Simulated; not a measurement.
Reactions of AlBrH$_{3}$NO, SMILES `[NH2][Al]([OH])[Br]`.

Gas-phase electronic energies from the program, PBE0-D4/def2-TZVP geometries. CCSD(T)/CBS adds triple-zeta CCSD(T) − MP2 to the extrapolated MP2 energy (def2 sets, frozen cores). Elements past krypton have def2 core potentials. For Br, I, Mo outer-core shells are correlated without core-valence functions, which leaves a few kJ/mol of doubt a bond. Scalar relativity is left out up to krypton. Each species was taken in one conformer, which may not be the lowest.

```csv
reaction,CCSD/CBS(def2) (kJ/mol),HF/CBS(def2) (kJ/mol),CCSD(T)/CBS(def2) (kJ/mol)
`[NH2][Al]([OH])[Br]` + `C=N[SiH](N)[SiH3]` → `C=[N][Al]([NH2])[OH]` + `N[SiH]([SiH3])Br`,39,43,39
`[NH2][Al]([OH])[Br]` + `Cc1ccc2ccccc2c1` → `[CH3][Al]([NH2])[Br]` + `Oc1ccc2ccccc2c1`,159,162,157
`[NH2][Al]([OH])[Br]` + `[O]=[Mo]([OH])([F])=[S]` → `[OH][Al]([OH])[Br]` + `[NH2][Mo](=[O])([F])=[S]`,-36,-32,-35
`[NH2][Al]([OH])[Br]` + `OC(O)(Br)I` → `[NH2][Al]([Br])[Br]` + `OC(O)(O)I`,-70,-100,-68
```

Largest T1 diagnostic: 0.025, for `[O]=[Mo]([OH])([F])=[S]`.

Wall times of runs on species here: PBE0-D4/def2-TZVP vibrational analysis (9 runs), 62 s to 3.2 min each. They ran on 2 to 4 threads of various AMD EPYC, Arm Neoverse and Intel Xeon processors (where recorded). Some shared hosts; development build.
